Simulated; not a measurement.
All-electron atom: Ce3+ in [Kr] 4d10 4f2 5s1 5p6 (not the ground configuration). Method: non-relativistic Kohn-Sham, PBE, spin-polarised, spherical densities, point nucleus; open shells are filled with parallel spins first (spin-orbit coupling, left out, can overturn this in heavy ions); relativity is left out, which matters for an element this heavy; computed with a radial shooting solver on a logarithmic mesh with Libxc functionals.

Normalised radial functions P(r) = r R(r), r in bohr:

r,4p down,4f up
0.002297,0.0050,0.0000
0.003482,0.0110,0.0000
0.005321,0.0244,0.0000
0.008066,0.0517,0.0000
0.01223,0.1050,0.0000
0.01853,0.1998,0.0001
0.02832,0.3459,0.0007
0.04293,0.4975,0.0029
0.06508,0.5147,0.0114
0.09945,0.1695,0.0415
0.1507,-0.4950,0.1260
0.2285,-0.7774,0.3132
0.3464,0.0771,0.6097
0.5293,1.2605,0.8964
0.8024,1.1881,0.9503
1.216,0.4153,0.7435
1.859,0.0485,0.4253
2.818,0.0014,0.1602
4.271,0.0000,0.0321

4p down: eigenvalue -223.10 eV, 2 radial nodes at r = 0.112, 0.338 bohr, <r> = 0.690 bohr, 90 % of the charge inside 1.00 bohr. 4f up: eigenvalue -29.599 eV, 0 radial nodes, <r> = 1.06 bohr, 90 % of the charge inside 1.80 bohr.

The calculation behind this took 0.28 s (wall time) on one thread (processor not recorded).
